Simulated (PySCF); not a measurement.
C7H4N2S.
SMILES: `N#CC1=CSC2=C1NC=C2`

The closed-shell SCF was solved with PySCF and density fitting under several settings on one GFN2-xTB geometry (grid level 2 and gas phase unless stated).

| settings | basis functions | SCF cycles | E (Eh) | HOMO (eV) | LUMO (eV) | dipole (D) |
| --- | --- | --- | --- | --- | --- | --- |
| PBE0/pcSseg-1 | 197 | 15 | -776.1763 | -6.50 | -1.38 | 3.48 |
| wB97X-D/def2-SVPD | 239 | 15 | -776.2915 | -8.21 | 0.22 | 3.47 |
| PBE0/pcseg-1 | 164 | 15 | -776.1429 | -6.53 | -1.42 | 3.50 |

Q: Estimate the rows for these settings: (1) WP04/def2-SVPD, start guess atom, energy threshold 1e-07 Eh; (2) PBE0/3-21G, fitting basis def2-qzvpp-jkfit.

A: 
| settings | basis functions | SCF cycles | E (Eh) | HOMO (eV) | LUMO (eV) | dipole (D) |
| --- | --- | --- | --- | --- | --- | --- |
| WP04/def2-SVPD, start guess atom, energy threshold 1e-07 Eh | 239 | 11 | -789.0296 | -7.61 | -3.48 | 3.65 |
| PBE0/3-21G, fitting basis def2-qzvpp-jkfit | 102 | 12 | -772.1638 | -6.29 | -0.99 | 3.14 |

Q: Over all rows, what range does the HOMO–LUMO gap span?

A: From 4.13 eV (WP04/def2-SVPD, start guess atom, energy threshold 1e-07 Eh) to 8.43 eV (wB97X-D/def2-SVPD). The functional of the narrowest has 12 % exact exchange, that of the widest range-separated exact exchange.

Q: And the dipole moment?

A: From 3.14 D (PBE0/3-21G, fitting basis def2-qzvpp-jkfit) to 3.65 D (WP04/def2-SVPD, start guess atom, energy threshold 1e-07 Eh); the largest is 1.16 times the smallest, and the median is 3.48 D.

Q: Compare two rows with the functional PBE0: PBE0/3-21G, fitting basis def2-qzvpp-jkfit and PBE0/pcSseg-1. Which energy is lower, and by how much?

A: PBE0/pcSseg-1 (197 functions) lies 4.0125 Eh or 2518 kcal/mol below PBE0/3-21G, fitting basis def2-qzvpp-jkfit (102 functions).

wB97X-D ran without the empirical dispersion term, which would shift the total energy alone. Cycle counts include a coarse-grid stage where the run had one. WP04 was designed for NMR shieldings or shifts; total energies of different functionals aren't comparable.

Timing: 5 timed runs behind this (inputs of 14 atoms) took 16 to 99 s of wall time each (median 32 s), on one thread of various Arm Neoverse and Intel Xeon processors. For example: PBE0/3-21G indirect spin-spin coupling, 16 s; PBE0/pcseg-1 indirect spin-spin coupling, 31 s; PBE0/pcSseg-1 NMR shielding, 32 s; TDDFT wB97X-D/def2-SVPD, 99 s. Each time covers all that its run computed. The hosts were shared with other jobs.
